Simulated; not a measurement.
Species: the fluorine ion F+. Configuration: [He] 2s2 2p4.

All-electron calculation, non-relativistic Kohn-Sham, PBE, spin-polarised, spherical densities, point nucleus; open shells are filled with parallel spins first. Program: a radial shooting solver on a logarithmic mesh with Libxc functionals.

Energy parts (eV):
total: -2694.195
kinetic: 2688.246
electron-nucleus: -6311.202
Hartree: 1194.916
exchange-correlation: -266.154

Orbitals (lengths in bohr, moments of r in powers of bohr; <r^-3> diverges for s and p1/2; r(max) is where P^2 peaks):
orbital,occ.,eigenvalue (eV),r(max),<r^-3>
1s up,1,-683.7026,0.1146,-
1s down,1,-682.0894,0.1145,-
2s up,1,-48.8813,0.7500,-
2s down,1,-44.9368,0.7579,-
2p up,3,-29.9163,0.6759,9.246
2p down,1,-25.9748,0.6909,8.702

The highest occupied level is 2p down at -25.975 eV. Spin moment in Bohr magnetons: 2. Virial ratio -V/T = 2.00221. The spin density at the nucleus is -0.0209 e/bohr^3 (1s -0.6172, 2s 0.5963), a Fermi contact field of -1.1 T. For comparison, the ionisation energy in NIST's Atomic Spectra Database is 34.971 eV (measured). In exact Kohn-Sham theory the highest level is minus the ionisation energy, but local and semilocal functionals leave it too shallow, through self-interaction and a potential that decays too fast; potentials with the right tail come closer.

Run time: the calculation behind this needed 0.1 s (wall time) on one thread (processor not recorded).
